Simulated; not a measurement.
Coherent X-ray form factor from a spherical all-electron density. Calculated with a radial shooting solver on a logarithmic mesh with Libxc functionals: Dirac Kohn-Sham, Wu-Cohen GGA, spin-unpolarised, spherical densities, finite nucleus; Fermi nuclear charge, rms radius of each element as measured or else 0.836 A^(1/3) + 0.57 fm.

sin(theta)/lambda (1/angstrom),f0 (electrons)
0.05,83.851
0.1,80.795
0.15,76.700
0.2,72.358
0.25,68.206
0.3,64.379
0.4,57.604
0.5,51.732
0.6,46.642
0.8,38.527
1,32.374
1.25,26.325
1.5,21.704
2,16.164

The species is in the configuration that NIST lists as its ground one. Which atom or ion scatters so?

Answer. The radon ion Rn+, [Hg] 6p5. Extrapolating in s^2 from the first two rows gives f0(0) = 84.9, near the electron count 85; among species with that count, the fall with angle is slower the higher Z, and the table is that of Z = 86; from so few rows the species is fixed only to a neighbour or two.

Timing: the calculation behind this took 0.15 s of wall time on one thread of AMD EPYC 7R43. The host was shared with other jobs.
